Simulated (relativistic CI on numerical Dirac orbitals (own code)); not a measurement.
Method of calculation: Dirac-Coulomb-Breit CI, KLI orbitals optimised for each configuration, model QED (radiative potential, 1s self-energy scaled to tabulated hydrogen-like ionisation energies), unscaled Slater integrals (own radial code, finite nucleus).

The strongest absorption lines from the ground level of an ion, among the configurations computed and to levels below about 10500 eV (vacuum wavelength in nm, gf): 0.15944 (0.073), 0.16355 (0.071), 0.21690 (0.19), 0.22744 (0.0013), 0.23291 (0.26), 0.43504 (0.00025), 1.0349 (0.8), 5.7492 (0.048).

(1) Which ion is it?
A. Th⁸⁰⁺
B. No⁹⁰⁺
C. Th⁷⁸⁺
D. Pt⁶⁶⁺

Results:

(1) C. Th⁷⁸⁺ has 12 electrons and the ground level 3s² ¹S0; the strongest line goes to 3s3p ¹P°1. The pattern of lines fixes the number of electrons, and along that sequence the line energies rise steadily with the charge (about as its square where n changes within one kind of shell, about linearly where n is kept but much faster in heavy ions where fine structure, which grows about as Z⁴, sets the gap, and irregularly where shells cross), which fixes Z. Configurations outside the model, such as inner-shell arrays, can give stronger lines. At this charge energies of transitions that change n are usually good to better than 1 %, and those within a shell (Δn = 0) to a few per cent.

LS names give the leading component of a level, which can be under half, so a name can repeat, a term be missing and a line seem to break the LS rules.

Run time: the run behind this needed 0.43 s of wall time on one thread (processor not recorded).
